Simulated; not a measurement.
Reactions of `BCC(N)F`.

Calculated with an electronic-structure code (gas phase, PBE0-D4/def2-TZVP geometries, no zero-point term in ΔE). CCSD(T)/CBS is the MP2 limit (def2-TZVPP, def2-QZVPP) plus CCSD(T) − MP2 in def2-TZVPP, frozen cores. This one scheme is used for every species, atoms too. DFT in def2-TZVPP. Open shells (•) are unrestricted, without spin–orbit coupling. Spin–orbit coupling would lower the free atoms: a little for B, C, F. For Br, Se outer-core shells are correlated without core-valence functions, so the limit isn't a true one: a few kJ/mol of doubt a bond, and 10 to 20 or more in all where bonds break to atoms. Scalar relativity is left out up to krypton. One conformer a species, not always the lowest.

```json
{"reaction": "`BCC(N)F` → B• + 2 C• + F• + 7 H• + N•", "r2SCAN-D4 (kJ/mol)": "4482", "MP2/CBS(def2) (kJ/mol)": "4529", "PBE0-D4 (kJ/mol)": "4496", "CCSD(T)/CBS(def2) (kJ/mol)": "4461"}
{"reaction": "`BCC(N)F` + HBr → `BCC(F)Br` + NH₃", "r2SCAN-D4 (kJ/mol)": "18", "MP2/CBS(def2) (kJ/mol)": "12", "PBE0-D4 (kJ/mol)": "20", "CCSD(T)/CBS(def2) (kJ/mol)": "17"}
{"reaction": "`BCC(N)F` + H₂Se → `NC(F)[SeH]` + `BC`", "r2SCAN-D4 (kJ/mol)": "26", "MP2/CBS(def2) (kJ/mol)": "29", "PBE0-D4 (kJ/mol)": "28", "CCSD(T)/CBS(def2) (kJ/mol)": "33"}
{"reaction": "`BCC(N)F` + `CC[SeH]` → `B[Se]CC` + `CC(N)F`", "r2SCAN-D4 (kJ/mol)": "-104", "MP2/CBS(def2) (kJ/mol)": "-106", "PBE0-D4 (kJ/mol)": "-102", "CCSD(T)/CBS(def2) (kJ/mol)": "-103"}
{"reaction": "`BCC(N)F` + `OC(F)Cl` → `BOC(F)Cl` + `CC(N)F`", "r2SCAN-D4 (kJ/mol)": "-122", "MP2/CBS(def2) (kJ/mol)": "-125", "PBE0-D4 (kJ/mol)": "-120", "CCSD(T)/CBS(def2) (kJ/mol)": "-125"}
{"reaction": "`BCC(N)F` + H₂ → `BCCN` + H–F", "r2SCAN-D4 (kJ/mol)": "-31", "MP2/CBS(def2) (kJ/mol)": "-54", "PBE0-D4 (kJ/mol)": "-44", "CCSD(T)/CBS(def2) (kJ/mol)": "-50"}
{"reaction": "`BCC(N)F` + `N=C(O)Cl` → `BOC(=N)Cl` + `CC(N)F`", "r2SCAN-D4 (kJ/mol)": "-96", "MP2/CBS(def2) (kJ/mol)": "-100", "PBE0-D4 (kJ/mol)": "-94", "CCSD(T)/CBS(def2) (kJ/mol)": "-101"}
```

Largest T1 diagnostic: 0.014, for `BOC(=N)Cl`.

Wall times of runs on species here (2 to 12 atoms): PBE0-D4/def2-TZVPP single point (17 runs), 0.05 to 6 s each on 2 to 4 threads; CCSD(T)/def2-QZVPP single point (6 runs), 0.15 to 10 s each on 2 threads, plus one NVIDIA H100 GPU for one of the runs; MP2/def2-QZVPP single point (11 runs), 8.5 to 36 s each on 2 to 4 threads; CCSD(T)/def2-TZVPP single point (17 runs), 0.1 s to 7.2 min each on 2 to 4 threads. They ran on various AMD EPYC, Arm Neoverse and Intel Xeon processors (where recorded). Some hosts and some GPUs were shared, so the times are rough. The program was a development build.
